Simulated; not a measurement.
A nudged elastic band was laid between two geometries of CH$_{6}$BFSi (10 atoms, charge 0, multiplicity 1).

Level of theory: RKS BLYP/cc-pVDZ.

```
movable images  : 5
climbing image  : from the first iteration
spring          : 5.0 eV/Å²
optimiser       : fire
start path      : IDPP
force threshold : 0.05 eV/Å
iteration limit : 60
end points      : relaxed
```

First end point:

```xyz
10
Properties=species:S:1:pos:R:3
C -0.196 1.073 -1.187
B 0.442 -0.199 -0.524
F 1.358 -0.915 -1.228
Si -0.008 -0.904 1.360
H -0.034 1.965 -0.541
H 0.185 1.290 -2.206
H -1.303 0.955 -1.234
H -0.601 -2.290 1.273
H -0.996 -0.022 2.080
H 1.236 -1.003 2.210
```

Last end point:

```xyz
10
Properties=species:S:1:pos:R:3
C 0.566 1.142 -0.995
B -0.072 -0.252 -0.653
F -0.427 -1.075 -1.675
Si -0.451 -0.954 1.247
H 1.474 1.335 -0.384
H 0.806 1.279 -2.069
H -0.152 1.941 -0.696
H 0.329 -2.221 1.502
H -1.914 -1.289 1.412
H -0.076 0.043 2.314
```

(1) Which bonds break or form, and what moves?

(2) What energy profile does the band end with?

(3) What is the geometry of the highest image?

The band took 24 iterations and about 8 core-minutes.

## Answers

(1) No bond is made or broken. The dihedral F3–B2–Si4–H9 goes from 178 to -57°.

(2) The forces met the threshold. The highest image is number 3 of 0 to 6, 0.004 eV above the ends, which have the same energy within 2 meV. The top lies less than 8 meV above the higher end, about what the thresholds resolve: that end is a shoulder or a very shallow well. Another band between the same ends (5 images) ends at a top of the same energy, where a vibrational analysis finds 1 clearly imaginary mode.

| image | path coordinate (Å) | energy (eV) | dihedral F3–B2–Si4–H9 (°) |
| --- | --- | --- | --- |
| 0 | 0.00 | 0.000 | 178 |
| 1 | 0.67 | 0.000 | -164 |
| 2 | 1.35 | 0.003 | -144 |
| 3 | 2.02 | 0.004 | -121 |
| 4 | 2.69 | 0.004 | -99 |
| 5 | 3.36 | 0.002 | -77 |
| 6 | 4.04 | 0.000 | -57 |

(3) 
```xyz
10
Properties=species:S:1:pos:R:3:forces:R:3
C 0.229 1.195 -1.030 0.01 -0.01 0.00
B 0.175 -0.327 -0.638 -0.02 -0.01 -0.01
F 0.412 -1.256 -1.599 0.00 0.01 0.01
Si -0.262 -1.002 1.261 0.00 0.01 0.00
H 0.891 1.761 -0.338 0.00 0.01 0.00
H 0.558 1.376 -2.074 0.00 0.00 0.00
H -0.781 1.647 -0.897 0.00 0.00 0.00
H -0.263 -2.504 1.378 0.00 0.00 0.00
H -1.616 -0.492 1.694 0.00 0.00 0.00
H 0.740 -0.448 2.247 0.00 -0.01 0.00
```

The run took 7.9 min on 1 thread of Arm Neoverse N1 (shared host), peak memory 0.13 GiB.
